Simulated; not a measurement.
A nudged elastic band was laid between two geometries of CH₆BF₂N (11 atoms, charge 0, multiplicity 1).

These are results of RKS BLYP-D4/def2-SVP, not measurements.

```yaml
movable_images: 9
climbing_image: yes
spring: 5.0 eV/Å²
optimiser: quadratic models (default)
start_path: through a guess of the saddle point
force_threshold: 0.05 eV/Å
iteration_limit: 60
end_points: relaxed
```

Image 0:

```xyz
11
Properties=species:S:1:pos:R:3
B -0.069 -0.283 0.434
C 0.091 0.397 1.881
H -0.802 0.261 2.529
H 0.977 0.026 2.442
H 0.230 1.492 1.759
F 1.065 -0.266 -0.379
F -1.233 0.038 -0.267
N -0.282 -1.989 0.692
H -0.394 -2.452 -0.223
H 0.535 -2.405 1.165
H -1.121 -2.185 1.258
```

Image 10:

```xyz
11
Properties=species:S:1:pos:R:3
B 0.253 -0.872 -0.373
C -0.297 0.315 2.554
H -0.499 0.698 3.572
H 0.768 0.475 2.297
H -0.929 0.846 1.819
F 1.522 -0.458 -0.208
F -0.646 0.028 -0.809
N -0.119 -2.200 -0.101
H -1.076 -2.534 -0.206
H 0.542 -2.896 0.241
H -0.521 -0.767 2.508
```

Question: What changes between the two ends?

Answer: Bonds broken: B1–C2, N8–H11. Bonds formed: C2–H11. CH6BF2N becomes BF2H2N + CH4.

Question: What energy profile does the band end with?

Answer: The run converged. The highest image is number 5 of 0 to 10, 1.77 eV above the first end and 2.27 eV above the last; the last end lies 0.50 eV below the first. Neighbouring images differ by up to 1.8 eV, so the band resolves the path poorly. A vibrational analysis at the climbing image gives one clearly imaginary mode, 1387i cm⁻¹: a first-order saddle point. The orbitals stay closed-shell, which can raise the energy where a bond breaks towards radicals; this wasn't checked here.

```json
{"image": "0", "path coordinate (Å)": "0.00", "energy (eV)": "0.00", "B1–C2 (Å)": "1.61", "N8–H11 (Å)": "1.03", "C2–H11 (Å)": "2.92"}
{"image": "1", "path coordinate (Å)": "0.63", "energy (eV)": "0.01", "B1–C2 (Å)": "1.61", "N8–H11 (Å)": "1.03", "C2–H11 (Å)": "2.79"}
{"image": "2", "path coordinate (Å)": "1.27", "energy (eV)": "0.03", "B1–C2 (Å)": "1.60", "N8–H11 (Å)": "1.03", "C2–H11 (Å)": "2.74"}
{"image": "3", "path coordinate (Å)": "1.90", "energy (eV)": "0.04", "B1–C2 (Å)": "1.61", "N8–H11 (Å)": "1.03", "C2–H11 (Å)": "2.62"}
{"image": "4", "path coordinate (Å)": "2.54", "energy (eV)": "0.53", "B1–C2 (Å)": "1.66", "N8–H11 (Å)": "1.04", "C2–H11 (Å)": "1.98"}
{"image": "5", "path coordinate (Å)": "3.17", "energy (eV)": "1.77", "B1–C2 (Å)": "1.88", "N8–H11 (Å)": "1.34", "C2–H11 (Å)": "1.40"}
{"image": "6", "path coordinate (Å)": "4.04", "energy (eV)": "-0.04", "B1–C2 (Å)": "2.57", "N8–H11 (Å)": "2.03", "C2–H11 (Å)": "1.11"}
{"image": "7", "path coordinate (Å)": "4.90", "energy (eV)": "-0.47", "B1–C2 (Å)": "3.11", "N8–H11 (Å)": "2.57", "C2–H11 (Å)": "1.10"}
{"image": "8", "path coordinate (Å)": "5.77", "energy (eV)": "-0.48", "B1–C2 (Å)": "3.35", "N8–H11 (Å)": "2.78", "C2–H11 (Å)": "1.11"}
{"image": "9", "path coordinate (Å)": "6.63", "energy (eV)": "-0.49", "B1–C2 (Å)": "3.26", "N8–H11 (Å)": "2.86", "C2–H11 (Å)": "1.11"}
{"image": "10", "path coordinate (Å)": "7.49", "energy (eV)": "-0.50", "B1–C2 (Å)": "3.21", "N8–H11 (Å)": "3.00", "C2–H11 (Å)": "1.11"}
```

Question: What is the geometry of the highest image?

Answer: 
```xyz
11
Properties=species:S:1:pos:R:3:forces:R:3
B -0.068 -0.501 0.242 0.05 -0.02 0.02
C -0.091 0.187 1.996 0.04 -0.02 0.02
H -1.092 0.265 2.461 0.00 0.00 0.01
H 0.669 -0.035 2.778 0.00 0.00 -0.01
H 0.187 1.183 1.600 -0.02 0.00 0.00
F 1.135 -0.142 -0.308 0.00 0.00 -0.01
F -1.200 -0.016 -0.352 -0.04 0.01 -0.02
N -0.127 -2.036 0.590 -0.02 -0.04 -0.04
H -1.023 -2.503 0.409 -0.01 0.02 0.01
H 0.664 -2.607 0.270 0.02 0.03 0.03
H -0.059 -1.161 1.605 -0.02 0.01 -0.01
```

The run took 7.9 min on 2 threads of Arm Neoverse V1 (shared host), peak memory 0.14 GiB.
